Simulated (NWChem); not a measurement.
# CH6AlF2N; SMILES of its parts N.[CH3][Al]([F])[F]

```xyz
11

Al     0.2225     0.1203     0.0000
F      0.8757    -0.5345     1.4097
F      0.8757    -0.5345    -1.4097
C     -0.3242     1.9894     0.0000
H      0.5554     2.6547     0.0000
H     -0.9184     2.2547    -0.8909
H     -0.9184     2.2547     0.8909
N     -1.4607    -1.0339     0.0000
H     -1.4258    -1.6342    -0.8261
H     -1.4258    -1.6342     0.8261
H     -2.3516    -0.5372     0.0000
```
Atoms are numbered in this order, from 1.

Computed with NWChem. Pople sets run with spherical d functions. All runs use the structure optimised with PBE0/def2-SVP. Vertical excitations in the gas phase; the lowest state need not have the same character in each row.

```csv
level,"lowest excitation, singlet (eV)",oscillator strength of that lowest state,orbital gap (eV)
"PBE/6-31G*, TDA",6.12,0.066,5.96
"B3LYP/6-31G*, TDA",6.87,0.082,7.68
"BHandHLYP/6-31G*, TDA",8.01,0.124,10.39
"LRC-wPBEh/6-31G*, TDA",…,0.124,…
```

Task: Complete the blanks.

Result: 
- LRC-wPBEh/6-31G*, TDA, lowest excitation, singlet (eV): 7.84
- LRC-wPBEh/6-31G*, TDA, orbital gap (eV): 11.96
